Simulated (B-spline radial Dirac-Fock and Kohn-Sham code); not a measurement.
Energy-loss ionisation edge N1 of No

System: neutral nobelium, [Rn] 5f14 7s2. Calculated with an atomic code on a B-spline grid, using the first Born approximation with generalised oscillator strengths from a Dirac-Hartree-Slater potential (longitudinal and transverse terms; continuum final states only, so no white lines or fine structure). The edge is taken at 2070.2 eV (orbital energy of the model).

Edge shape dσ/dE in barn per eV:

```csv
E − edge (eV),"60 kV, 20 mrad","80 kV, 100 mrad","300 kV, 20 mrad"
1,0.0865,0.392,0.129
3,0.0832,0.374,0.123
6,0.0804,0.362,0.119
10,0.0781,0.355,0.116
15,0.0763,0.353,0.114
20,0.0753,0.354,0.113
30,0.0743,0.355,0.112
40,0.0735,0.354,0.111
50,0.0725,0.352,0.110
65,0.0708,0.348,0.108
80,0.0689,0.345,0.106
100,0.0668,0.345,0.103
125,0.0644,0.346,0.101
150,0.0619,0.344,0.0979
200,0.0573,0.332,0.0925
250,0.0532,0.316,0.0874
300,0.0493,0.301,0.0826
```

For the first setting the maximum lies 1 eV above the edge. The intensity 300 eV above the edge is 57 % of the maximum.
